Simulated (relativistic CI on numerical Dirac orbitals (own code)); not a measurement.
# Sensitivity of the levels of Mc XCVIII to α and to the nuclear radius

Calculated at this level of theory: Dirac-Coulomb-Breit CI, orbitals from a KLI potential per configuration, derivatives by finite differences, unscaled Slater integrals, QED left out (own radial code, finite nucleus).

CI space (outside the closed core [Ne]): 3s2 3p6, 3s2 3p5 3d, 3s2 3p4 3d2, 3s 3p6 3d, 3p6 3d2, 3s 3p5 3d2, 3s2 3p4 3d 4s, 3s2 3p5 4s. Levels of other configurations are missing.

With x = (α/α₀)² − 1 an excitation energy changes as ω = ω₀ + qx; K = 2q/ω₀ is the relative enhancement. Terms are leading LS components, so labels can repeat. The field-shift factor is F = δν/δ⟨r²⟩ for the transition from the lowest level.

Lowest level 3s2 3p6 1S_0.

```tsv
Level	ω₀ (cm⁻¹)	q (cm⁻¹)	K	F (GHz/fm²)
3s2 3p5 3d 3P°_0	3564896	459800	0.258	1200
3s2 3p5 3d 3P°_1	3744215	458200	0.245	1230
3s2 3p5 3d 3F°_3	3749023	414700	0.221	1240
3s2 3p5 3d 3D°_2	3822587	445200	0.233	1230
3s2 3p4 3d2 5D_0	7269682	963100	0.265	2570
3s2 3p4 3d2 3F_3	7403506	921000	0.249	2580
3s2 3p4 3d2 5D_1	7405856	960100	0.259	2560
3s2 3p4 3d2 3G_4	7455548	890000	0.239	2580
3s2 3p4 3d2 3F_2	7458408	945400	0.254	2550
3s2 3p4 3d2 3F_2	7661303	967400	0.253	2540
3s2 3p4 3d2 3P_2	7877945	989800	0.251	2590
3s2 3p4 3d2 3P_0	8170832	1.04e+06	0.255	2570
3s2 3p5 3d 3F°_4	8447116	5.476e+06	1.3	2940
```

At this charge energies of transitions that change n are usually good to better than 1 %, and those within a shell (Δn = 0) to a few per cent.
